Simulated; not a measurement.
**Match the barriers**

Saddle point of CH6OSSi, singlet (CH₆OSSi ([CH3][O][SiH2][SH]) → CH₄OSi ([CH2]1[O][SiH2]1) + H₂S; bonds formed: Si1–C4, S2–H5; bonds broken: Si1–S2, C4–H5), PBE0-D4/def2-TZVP structure:

```
atom    x (Å)    y (Å)    z (Å)
 Si1  -0.2882   0.9297  -0.0024
  S2   2.1436   0.1297   0.1431
  O3  -1.7839   0.2475  -0.2366
  C4  -0.8540  -0.8653  -0.3794
  H5   0.7055  -0.5601  -0.1690
  H6  -0.2124   1.4827   1.3614
  H7   0.0865   1.7716  -1.1512
  H8   2.0438  -0.2214   1.4352
  H9  -0.9947  -1.6299   0.3856
 H10  -0.8460  -1.2843  -1.3866
```

Basis: def2-TZVPP, with def2-QZVPP for the basis limit; cores frozen in the correlated methods. B3LYP uses VWN-RPA correlation. Extrapolation: Hartree–Fock as exp(−7.88 √X), correlation as X^−2.97. Four methods, as single points on the PBE0-D4 structures, gave these electronic barriers from the start structure: 69.41, 80.33, 82.24, 102.01 kcal/mol.

The methods were, in alphabetical order, B3LYP-D4, CCSD(T), HF, PBE-D4. Which gave which? (Judge from chemistry; the calculation decides.)

The calculation gives: PBE-D4 69.41; B3LYP-D4 80.33; CCSD(T) 82.24; HF 102.01 kcal/mol. For comparison, CCSD(T) at an estimated basis limit (MP2 extrapolated from triple and quadruple zeta, plus CCSD(T) − MP2 in triple zeta) gives 81.47 kcal/mol.

T1 diagnostic: at most 0.014.

Labels in which every atom is bracketed show which atoms are joined, not bond orders.

For scale, one of the runs: CCSD(T)/def2-TZVPP, 230 basis functions, launched by `dft run in.yaml --threads 4 --pin off --events-out ev --progress --plain --max-ram 9574MiB`. The run took 57 s on 4 CPU threads of an Arm Neoverse V2 (shared host), with 3.7 GiB of host memory at its peak.
